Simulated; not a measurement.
A set of 12 reactions (redistribution), with CCSD(T)/CBS values in kJ/mol:

```tsv
reaction	ΔE
`O=C(O)C[SiH2]F` + `[SiH3][N]([SiH3])[GeH3]` → `F[SiH2]N([SiH3])[SiH3]` + `O=C(O)[CH2][GeH3]`	-55.1
`B[SiH](B)O` + `CO[Si](O)(F)F` → `B[SiH](O)F` + `B[Si](O)(F)OC`	14.8
`C[O][W](=[O])([OH])([Cl])[Cl]` + `O[Si](O)(F)[SiH2]F` → `[O]=[W]([OH])([F])([Cl])[Cl]` + `CO[SiH2][Si](O)(O)F`	49.6
`C[SiH](F)Cl` + `FC[SiH2]BS` → `FC[SiH](F)Cl` + `C[SiH2]BS`	8.3
`[BH2][AlH][SiH3]` + `BC(C)=C=C` → `BC(B)=C=C` + `[CH3][AlH][SiH3]`	-94.7
`CBC=O` + `[OH][Al]([SH])[CH2]F` → `O=CBF` + `C[CH2][Al]([OH])[SH]`	-199.1
`CO[SiH](F)O[SiH3]` + `C#CB(F)F` → `C#C[SiH](F)OC` + `FB(F)O[SiH3]`	4.3
`[SiH3]C[AsH][SiH3]` + `CCOBF` → `FBOC[SiH3]` + `CC[AsH][SiH3]`	33.8
`[F][Al]([SiH3])[Cl]` + `C=C[CH2][GeH3]` → `C=[CH][Al]([F])[SiH3]` + `Cl[CH2][GeH3]`	201.4
`N[BH][SbH2]` + `BCCl` → `BCBN` + `[Cl][SbH2]`	-137.3
`C[O][SnH2][Br]` + `[NH2][Sn][OH]` → `[OH][SnH2][Br]` + `C[O][Sn][NH2]`	-0.6
`[NH2][W]([OH])(=[S])=[S]` + `[CH3][In]([NH2])[Cl]` → `[OH][W](=[S])(=[S])[Cl]` + `[CH3][In]([NH2])[NH2]`	74.9
```

Gas-phase electronic energies from the program, PBE0-D4/def2-TZVP geometries. CCSD(T)/CBS is the MP2 limit (def2-TZVPP, def2-QZVPP) plus CCSD(T) − MP2 in def2-TZVPP, frozen cores. DFT in def2-TZVPP. def2 core potentials past Kr. For As, Br, Ge, In, Sb, Sn, W outer-core shells are correlated without core-valence functions, which leaves a few kJ/mol of doubt a bond. Scalar relativity is left out up to krypton. One conformer a species, not always the lowest.

(1) Give the mean, mean absolute and largest difference (level minus CCSD(T)/CBS, kJ/mol) for: PBE-D4, r2SCAN-D4, PBE0-D4, ωB97M-V, B2PLYP, PBE, r2SCAN, SCS-MP2/def2-TZVPP, CCSD/def2-TZVPP, CCSD(T)/def2-TZVPP, HF/def2-QZVPP, MP2/def2-QZVPP, SCS-MP2/def2-QZVPP, HF/CBS(def2). (Best estimate.)

The largest T1 diagnostic in the set is 0.022, for `[NH2][W]([OH])(=[S])=[S]` (customary mark 0.02).

CCSD(T)/CBS is a level of theory with its own doubt, and the functionals carry their triple-zeta basis error, so these figures describe this set and don't rank the functionals.

## Answers

(1) The calculation gave: 
```json
{"level": "PBE-D4", "mean": "0.8", "mean absolute": "4.6", "largest": "20.4"}
{"level": "r2SCAN-D4", "mean": "0.9", "mean absolute": "4.7", "largest": "14.6"}
{"level": "PBE0-D4", "mean": "1.2", "mean absolute": "3.6", "largest": "12.2"}
{"level": "ωB97M-V", "mean": "-0.9", "mean absolute": "3.7", "largest": "-12.0"}
{"level": "B2PLYP", "mean": "-0.9", "mean absolute": "2.0", "largest": "5.7"}
{"level": "PBE", "mean": "0.7", "mean absolute": "5.1", "largest": "22.2"}
{"level": "r2SCAN", "mean": "0.9", "mean absolute": "4.7", "largest": "15.1"}
{"level": "SCS-MP2/def2-TZVPP", "mean": "-1.5", "mean absolute": "3.0", "largest": "-9.3"}
{"level": "CCSD/def2-TZVPP", "mean": "0.8", "mean absolute": "2.0", "largest": "6.6"}
{"level": "CCSD(T)/def2-TZVPP", "mean": "0.4", "mean absolute": "1.5", "largest": "5.6"}
{"level": "HF/def2-QZVPP", "mean": "1.1", "mean absolute": "6.2", "largest": "26.5"}
{"level": "MP2/def2-QZVPP", "mean": "-2.1", "mean absolute": "4.6", "largest": "-15.7"}
{"level": "SCS-MP2/def2-QZVPP", "mean": "-1.7", "mean absolute": "2.8", "largest": "-10.0"}
{"level": "HF/CBS(def2)", "mean": "1.0", "mean absolute": "6.3", "largest": "26.3"}
```

Wall times of runs on species here (4 to 14 atoms): PBE-D4/def2-TZVPP single point (48 runs), 0.95 to 8 s each on 2 to 4 threads, plus one NVIDIA H100 GPU for 4 of the runs; r2SCAN-D4/def2-TZVPP single point (48 runs), 1.6 to 10 s each on 2 to 4 threads, plus one NVIDIA H100 GPU for 4 of the runs; wB97M-V/def2-TZVPP single point (48 runs), 3.6 to 29 s each on 2 to 4 threads, plus one NVIDIA H100 GPU for 4 of the runs; MP2/def2-QZVPP single point (47 runs), 3.3 to 47 s each on 2 to 4 threads, plus one NVIDIA H100 GPU for 4 of the runs; PBE0-D4/def2-TZVP relaxation (48 runs), 7 s to 2.8 min each on 2 to 4 threads, plus one NVIDIA H100 GPU for 4 of the runs; PBE0-D4/def2-TZVP vibrational analysis (36 runs), 16 s to 5.1 min each on 2 to 4 threads, plus one NVIDIA H100 GPU for one of the runs. They ran on various AMD EPYC, Arm Neoverse and Intel Xeon processors (where recorded). Some hosts and some GPUs were shared with other jobs. The program was a development build.
